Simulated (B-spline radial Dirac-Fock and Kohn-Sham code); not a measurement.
## X-ray form factors of darmstadtium in several charge states

Calculated with an atomic code on a B-spline grid, using Dirac-Fock densities.

Configurations: Ds [Rn] 5f14 6d9 7s1; Ds⁵⁺ [Rn] 5f14 6d5; Ds¹⁰⁺ [Rn] 5f14. The first column is f₀ of Ds, the others are differences from it.

| s (Å⁻¹) | Ds | Δ Ds⁵⁺ | Δ Ds¹⁰⁺ |
| --- | --- | --- | --- |
| 0 | 110.000 | -5.000 | -10.000 |
| 0.05 | 108.591 | -4.406 | -9.123 |
| 0.1 | 104.860 | -3.005 | -6.950 |
| 0.15 | 99.851 | -1.529 | -4.411 |
| 0.2 | 94.452 | -0.457 | -2.223 |
| 0.25 | 89.154 | +0.124 | -0.674 |
| 0.3 | 84.156 | +0.336 | +0.245 |
| 0.35 | 79.516 | +0.339 | +0.669 |
| 0.4 | 75.233 | +0.254 | +0.759 |
| 0.45 | 71.287 | +0.152 | +0.657 |
| 0.5 | 67.653 | +0.065 | +0.470 |
| 0.6 | 61.221 | -0.031 | +0.089 |
| 0.7 | 55.753 | -0.052 | -0.131 |
| 0.8 | 51.096 | -0.040 | -0.185 |
| 0.9 | 47.124 | -0.020 | -0.144 |
| 1 | 43.724 | -0.004 | -0.074 |
| 1.1 | 40.793 | +0.005 | -0.014 |
| 1.2 | 38.239 | +0.008 | +0.024 |
| 1.4 | 33.939 | +0.005 | +0.040 |
| 1.6 | 30.325 | +0.001 | +0.018 |
